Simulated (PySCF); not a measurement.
PySCF input file for CH7ClOSi2, SMILES [SiH2](Cl)OC[SiH3], CAM-B3LYP/def2-TZVP. The structure is a stationary point at PBE-D3(BJ)/def2-SVP. The structure was generated by enumeration, and PubChem lists no compound with its InChIKey, so it may never have been made. The values are those of a single conformer.

```python
import numpy as np
from pyscf import gto, scf, dft, lo
from pyscf.data import radii
from pyscf.prop.polarizability import rks as pol

mol = gto.M(
    atom='''
    Si   -2.53388739    0.79074108   -0.29115515
    C    -0.93398532    0.10476131   -1.08991352
    O    -0.36349555   -0.94918870   -0.30520191
    Si    0.79976554   -0.73240718    0.87143970
    Cl    2.44231988    0.27118343    0.06721780
    H    -3.10459656    1.87474768   -1.16666196
    H    -2.22116902    1.35905846    1.06569659
    H    -3.53860476   -0.31563859   -0.13713361
    H    -1.17594477   -0.31151548   -2.09205291
    H    -0.20131049    0.92658910   -1.26582975
    H     1.20157249   -2.10464062    1.29757214
    H     0.31019722    0.10954840    2.01281965
    ''',
    basis='def2-TZVP',
    charge=0,
    spin=0,
    max_memory=1600,
    verbose=4,
)
mf = dft.RKS(mol, xc='cam-b3lyp').density_fit(auxbasis='def2-universal-jkfit')
mf.grids.level = 3
mf.conv_tol = 1e-10
mf.max_cycle = 100
mf.kernel()
mf.analyze()

# [left out here: the lines that compute and print the populations, bond orders and multipoles]
```

Log of the run:

```
PySCF version 2.14.0

[INPUT] verbose = 4
[INPUT] num. atoms = 12
[INPUT] num. electrons = 66
[INPUT] charge = 0
[INPUT] spin (= nelec alpha-beta = 2S) = 0
[INPUT] symmetry False subgroup None
[INPUT] Mole.unit = angstrom
[INPUT] Symbol           X                Y                Z      unit          X                Y                Z       unit  Magmom
[INPUT]  1 Si    -2.533887390000   0.790741080000  -0.291155150000 AA   -4.788353197589   1.494284076643  -0.550203493257 Bohr   0.0
[INPUT]  2 C     -0.933985320000   0.104761310000  -1.089913520000 AA   -1.764976459164   0.197970184351  -2.059638052261 Bohr   0.0
[INPUT]  3 O     -0.363495550000  -0.949188700000  -0.305201910000 AA   -0.686907036998  -1.793706683532  -0.576748022594 Bohr   0.0
[INPUT]  4 Si     0.799765540000  -0.732407180000   0.871439700000 AA    1.511337834465  -1.384048981865   1.646782367073 Bohr   0.0
[INPUT]  5 Cl     2.442319880000   0.271183430000   0.067217800000 AA    4.615315681781   0.512462412220   0.127023232696 Bohr   0.0
[INPUT]  6 H     -3.104596560000   1.874747680000  -1.166661960000 AA   -5.866837225667   3.542759667864  -2.204671584348 Bohr   0.0
[INPUT]  7 H     -2.221169020000   1.359058460000   1.065696590000 AA   -4.197401124169   2.568248276673   2.013874686983 Bohr   0.0
[INPUT]  8 H     -3.538604760000  -0.315638590000  -0.137133610000 AA   -6.686993859482  -0.596470489444  -0.259144965373 Bohr   0.0
[INPUT]  9 H     -1.175944770000  -0.311515480000  -2.092052910000 AA   -2.222213552915  -0.588678940762  -3.953407037999 Bohr   0.0
[INPUT] 10 H     -0.201310490000   0.926589100000  -1.265829750000 AA   -0.380421692102   1.750999629007  -2.392071547827 Bohr   0.0
[INPUT] 11 H      1.201572490000  -2.104640620000   1.297572140000 AA    2.270642924912  -3.977194362435   2.452055971466 Bohr   0.0
[INPUT] 12 H      0.310197220000   0.109548400000   2.012819650000 AA    0.586187790401   0.207016473384   3.803677876643 Bohr   0.0

nuclear repulsion = 349.93473234725
[...]
MO #183 energy= 3.4918300230841    occ= 0
MO #184 energy= 3.58136242253934   occ= 0
MO #185 energy= 3.66774734843128   occ= 0
MO #186 energy= 3.68183080528456   occ= 0
MO #187 energy= 4.23835215518165   occ= 0
MO #188 energy= 4.28087476918682   occ= 0
MO #189 energy= 4.59593011948598   occ= 0
MO #190 energy= 5.2332896160501    occ= 0
MO #191 energy= 5.23767954002927   occ= 0
MO #192 energy= 5.36011703213185   occ= 0
MO #193 energy= 5.41256453614745   occ= 0
MO #194 energy= 5.75104726708717   occ= 0
MO #195 energy= 5.83473686524459   occ= 0
MO #196 energy= 5.98316308995712   occ= 0
MO #197 energy= 6.21210141529059   occ= 0
MO #198 energy= 6.21969009882767   occ= 0
MO #199 energy= 6.22887666796004   occ= 0
MO #200 energy= 6.28302472902718   occ= 0
MO #201 energy= 6.50119304472327   occ= 0
MO #202 energy= 6.57779483354594   occ= 0
MO #203 energy= 6.60813852813786   occ= 0
MO #204 energy= 6.68933738774533   occ= 0
MO #205 energy= 6.85102513024263   occ= 0
MO #206 energy= 7.05201128274684   occ= 0
MO #207 energy= 7.16024861558366   occ= 0
MO #208 energy= 10.7852725296041   occ= 0
MO #209 energy= 10.7869539982853   occ= 0
MO #210 energy= 10.832500094236    occ= 0
MO #211 energy= 11.0244665376444   occ= 0
MO #212 energy= 11.3829995292155   occ= 0
MO #213 energy= 22.2480515128783   occ= 0
MO #214 energy= 24.9100713098197   occ= 0
MO #215 energy= 43.8455949565633   occ= 0
 ** Mulliken pop on meta-lowdin orthogonal AOs  **
 ** Mulliken pop  **
pop of  0 Si 1s           1.99999
pop of  0 Si 2s           1.99963
pop of  0 Si 3s           1.07689
pop of  0 Si 4s           0.00334
pop of  0 Si 5s           0.00023
pop of  0 Si 2px          1.99984
pop of  0 Si 2py          1.99983
pop of  0 Si 2pz          1.99983
pop of  0 Si 3px          0.73835
pop of  0 Si 3py          0.80557
pop of  0 Si 3pz          0.81150
pop of  0 Si 4px          0.00836
pop of  0 Si 4py          0.00920
pop of  0 Si 4pz          0.00803
pop of  0 Si 5px          0.00102
pop of  0 Si 5py          0.00070
pop of  0 Si 5pz          0.00067
pop of  0 Si 6px          0.00009
pop of  0 Si 6py          0.00007
pop of  0 Si 6pz          0.00007
pop of  0 Si 3dxy         0.00786
pop of  0 Si 3dyz         0.00791
pop of  0 Si 3dz^2        0.00606
pop of  0 Si 3dxz         0.00433
pop of  0 Si 3dx2-y2      0.00312
pop of  0 Si 4dxy         0.00235
pop of  0 Si 4dyz         0.00152
pop of  0 Si 4dz^2        0.00159
pop of  0 Si 4dxz         0.00100
pop of  0 Si 4dx2-y2      0.00064
pop of  0 Si 4f-3         0.00034
pop of  0 Si 4f-2         0.00063
pop of  0 Si 4f-1         0.00051
pop of  0 Si 4f+0         0.00038
pop of  0 Si 4f+1         0.00016
pop of  0 Si 4f+2         0.00010
pop of  0 Si 4f+3         0.00048
pop of  1 C 1s            1.99989
pop of  1 C 2s            1.04577
pop of  1 C 3s            0.00199
pop of  1 C 4s            0.00236
pop of  1 C 5s            0.00025
pop of  1 C 2px           1.13643
pop of  1 C 2py           0.95324
pop of  1 C 2pz           1.04840
pop of  1 C 3px           0.00183
pop of  1 C 3py           0.00422
pop of  1 C 3pz           0.00221
pop of  1 C 4px           0.00094
pop of  1 C 4py           0.00067
pop of  1 C 4pz           0.00041
pop of  1 C 3dxy          0.00220
pop of  1 C 3dyz          0.00230
pop of  1 C 3dz^2         0.00269
pop of  1 C 3dxz          0.00190
pop of  1 C 3dx2-y2       0.00202
pop of  1 C 4dxy          0.00033
pop of  1 C 4dyz          0.00030
pop of  1 C 4dz^2         0.00028
pop of  1 C 4dxz          0.00017
pop of  1 C 4dx2-y2       0.00036
pop of  1 C 4f-3          0.00026
pop of  1 C 4f-2          0.00057
pop of  1 C 4f-1          0.00043
pop of  1 C 4f+0          0.00029
pop of  1 C 4f+1          0.00014
pop of  1 C 4f+2          0.00008
pop of  1 C 4f+3          0.00033
pop of  2 O 1s            1.99995
pop of  2 O 2s            1.61894
pop of  2 O 3s            0.00275
pop of  2 O 4s            0.00084
pop of  2 O 5s            0.00010
pop of  2 O 2px           1.69184
pop of  2 O 2py           1.63858
pop of  2 O 2pz           1.63554
pop of  2 O 3px           0.00497
pop of  2 O 3py           0.00459
pop of  2 O 3pz           0.00474
pop of  2 O 4px           0.00097
pop of  2 O 4py           0.00027
pop of  2 O 4pz           0.00084
pop of  2 O 3dxy          0.00185
pop of  2 O 3dyz          0.00211
pop of  2 O 3dz^2         0.00117
pop of  2 O 3dxz          0.00253
pop of  2 O 3dx2-y2       0.00211
pop of  2 O 4dxy          0.00016
pop of  2 O 4dyz          0.00016
pop of  2 O 4dz^2         0.00021
pop of  2 O 4dxz          0.00045
pop of  2 O 4dx2-y2       0.00020
pop of  2 O 4f-3          0.00001
pop of  2 O 4f-2          0.00023
pop of  2 O 4f-1          0.00004
pop of  2 O 4f+0          0.00012
pop of  2 O 4f+1          0.00028
pop of  2 O 4f+2          0.00027
pop of  2 O 4f+3          0.00006
pop of  3 Si 1s           1.99999
pop of  3 Si 2s           1.99965
pop of  3 Si 3s           0.99680
pop of  3 Si 4s           0.00685
pop of  3 Si 5s           0.00034
pop of  3 Si 2px          1.99984
pop of  3 Si 2py          1.99985
pop of  3 Si 2pz          1.99985
pop of  3 Si 3px          0.53473
pop of  3 Si 3py          0.79709
pop of  3 Si 3pz          0.62588
pop of  3 Si 4px          0.01313
pop of  3 Si 4py          0.01249
pop of  3 Si 4pz          0.01266
pop of  3 Si 5px          0.00143
pop of  3 Si 5py          0.00074
pop of  3 Si 5pz          0.00121
pop of  3 Si 6px          0.00010
pop of  3 Si 6py          0.00007
pop of  3 Si 6pz          0.00013
pop of  3 Si 3dxy         0.01068
pop of  3 Si 3dyz         0.01266
pop of  3 Si 3dz^2        0.01447
pop of  3 Si 3dxz         0.01020
pop of  3 Si 3dx2-y2      0.01354
pop of  3 Si 4dxy         0.00221
pop of  3 Si 4dyz         0.00239
pop of  3 Si 4dz^2        0.00178
pop of  3 Si 4dxz         0.00263
pop of  3 Si 4dx2-y2      0.00222
pop of  3 Si 4f-3         0.00088
pop of  3 Si 4f-2         0.00099
pop of  3 Si 4f-1         0.00047
pop of  3 Si 4f+0         0.00040
pop of  3 Si 4f+1         0.00093
pop of  3 Si 4f+2         0.00106
pop of  3 Si 4f+3         0.00041
pop of  4 Cl 1s           1.99999
pop of  4 Cl 2s           1.99969
pop of  4 Cl 3s           1.86108
pop of  4 Cl 4s           0.00141
pop of  4 Cl 5s           0.00020
pop of  4 Cl 2px          1.99990
pop of  4 Cl 2py          1.99991
pop of  4 Cl 2pz          1.99991
pop of  4 Cl 3px          1.70442
pop of  4 Cl 3py          1.85440
pop of  4 Cl 3pz          1.87264
pop of  4 Cl 4px          0.00156
pop of  4 Cl 4py          0.00184
pop of  4 Cl 4pz          0.00125
pop of  4 Cl 5px          0.00042
pop of  4 Cl 5py          0.00022
pop of  4 Cl 5pz          0.00019
pop of  4 Cl 6px          0.00011
pop of  4 Cl 6py          0.00015
pop of  4 Cl 6pz          0.00012
pop of  4 Cl 3dxy         0.00640
pop of  4 Cl 3dyz         0.00240
pop of  4 Cl 3dz^2        0.00243
pop of  4 Cl 3dxz         0.00485
pop of  4 Cl 3dx2-y2      0.00370
pop of  4 Cl 4dxy         0.00034
pop of  4 Cl 4dyz         0.00022
pop of  4 Cl 4dz^2        0.00019
pop of  4 Cl 4dxz         0.00029
pop of  4 Cl 4dx2-y2      0.00034
pop of  4 Cl 4f-3         0.00042
pop of  4 Cl 4f-2         0.00044
pop of  4 Cl 4f-1         0.00008
pop of  4 Cl 4f+0         0.00022
pop of  4 Cl 4f+1         0.00019
pop of  4 Cl 4f+2         0.00017
pop of  4 Cl 4f+3         0.00022
pop of  5 H 1s            1.08885
pop of  5 H 2s            0.00245
pop of  5 H 3s            0.00058
pop of  5 H 2px           0.00060
pop of  5 H 2py           0.00204
pop of  5 H 2pz           0.00133
pop of  6 H 1s            1.09032
pop of  6 H 2s            0.00221
pop of  6 H 3s            0.00054
pop of  6 H 2px           0.00020
pop of  6 H 2py           0.00057
pop of  6 H 2pz           0.00319
pop of  7 H 1s            1.08542
pop of  7 H 2s            0.00263
pop of  7 H 3s            0.00048
pop of  7 H 2px           0.00169
pop of  7 H 2py           0.00224
pop of  7 H 2pz           0.00007
pop of  8 H 1s            0.86713
pop of  8 H 2s            0.00422
pop of  8 H 3s            0.00244
pop of  8 H 2px           0.00011
pop of  8 H 2py           0.00030
pop of  8 H 2pz           0.00064
pop of  9 H 1s            0.88375
pop of  9 H 2s            0.00420
pop of  9 H 3s            0.00238
pop of  9 H 2px           0.00053
pop of  9 H 2py           0.00049
pop of  9 H 2pz           0.00019
pop of  10 H 1s           1.08612
pop of  10 H 2s           0.00390
pop of  10 H 3s           0.00082
pop of  10 H 2px          0.00055
pop of  10 H 2py          0.00435
pop of  10 H 2pz          0.00038
pop of  11 H 1s           1.10634
pop of  11 H 2s           0.00334
pop of  11 H 3s           0.00141
pop of  11 H 2px          0.00084
pop of  11 H 2py          0.00193
pop of  11 H 2pz          0.00281
 [note: PySCF takes these on meta-Lowdin orbitals]
 ** Mulliken atomic charges  **
charge of    0Si =      0.49783
charge of    1C =     -0.21328
charge of    2O =     -0.61687
charge of    3Si =      0.91923
charge of    4Cl =     -0.32233
charge of    5H =     -0.09585
charge of    6H =     -0.09703
charge of    7H =     -0.09252
charge of    8H =      0.12515
charge of    9H =      0.10846
charge of   10H =     -0.09613
charge of   11H =     -0.11667
Dipole moment(X, Y, Z, Debye): -0.92602,  0.29289, -0.00612
Mulliken charges [ 0.2308 -0.1829 -0.3676  0.5031 -0.2517 -0.0434 -0.0411 -0.0359  0.1302
  0.1247 -0.0292 -0.0371] spin [0. 0. 0. 0. 0. 0. 0. 0. 0. 0. 0. 0.]
lowdin charges [ 0.2755 -0.4704  0.0438 -0.095   0.1814 -0.0373 -0.0379 -0.0367  0.1329
  0.1254 -0.0381 -0.0435] spin [0. 0. 0. 0. 0. 0. 0. 0. 0. 0. 0. 0.]
meta_lowdin charges [ 0.4978 -0.2133 -0.6169  0.9192 -0.3223 -0.0959 -0.097  -0.0925  0.1252
  0.1085 -0.0961 -0.1167] spin [0. 0. 0. 0. 0. 0. 0. 0. 0. 0. 0. 0.]
IAO charges [ 0.6398 -0.3175 -0.6484  1.0487 -0.3454 -0.1279 -0.1279 -0.1231  0.1535
  0.134  -0.131  -0.1548] spin [0. 0. 0. 0. 0. 0. 0. 0. 0. 0. 0. 0.]
bond order Si1-C2: Mayer 0.970, Wiberg (Lowdin) 1.168
bond order Si1-O3: Mayer 0.022, Wiberg (Lowdin) 0.121
bond order C2-O3: Mayer 0.896, Wiberg (Lowdin) 1.451
bond order C2-Si4: Mayer 0.047, Wiberg (Lowdin) 0.191
bond order O3-Si4: Mayer 1.172, Wiberg (Lowdin) 1.580
bond order Si4-Cl5: Mayer 1.139, Wiberg (Lowdin) 1.784
bond order Si1-H6: Mayer 0.954, Wiberg (Lowdin) 0.955
bond order Si1-H7: Mayer 0.959, Wiberg (Lowdin) 0.956
bond order Si1-H8: Mayer 0.965, Wiberg (Lowdin) 0.960
bond order C2-H9: Mayer 0.950, Wiberg (Lowdin) 0.883
bond order C2-H10: Mayer 0.944, Wiberg (Lowdin) 0.880
bond order Si4-H11: Mayer 0.951, Wiberg (Lowdin) 0.951
bond order Si4-H12: Mayer 0.935, Wiberg (Lowdin) 0.945
dipole / D [-0.926   0.2929 -0.0061] traceless quadrupole (Buckingham) / D A [[-4.0697 -1.6583  2.1518]
 [-1.6583 -0.5819 -2.3893]
 [ 2.1518 -2.3893  4.6516]]
ESP charges [ 0.2973 -0.1543 -0.261   0.2542 -0.15   -0.083  -0.0662 -0.064   0.1233
  0.1089  0.0043 -0.0094]
Isotropic polarizability 78.5987733258
Polarizability anisotropy 17.7065858752
 [note: both in bohr^3; this anisotropy is taken from the diagonal elements alone, so it depends on the axes and is below the rotation-invariant value, which also includes xy = -2.72, xz = 1.41, yz = -4.28]
```

Self-consistency was reached.

Cost: very roughly 5 core-minutes.
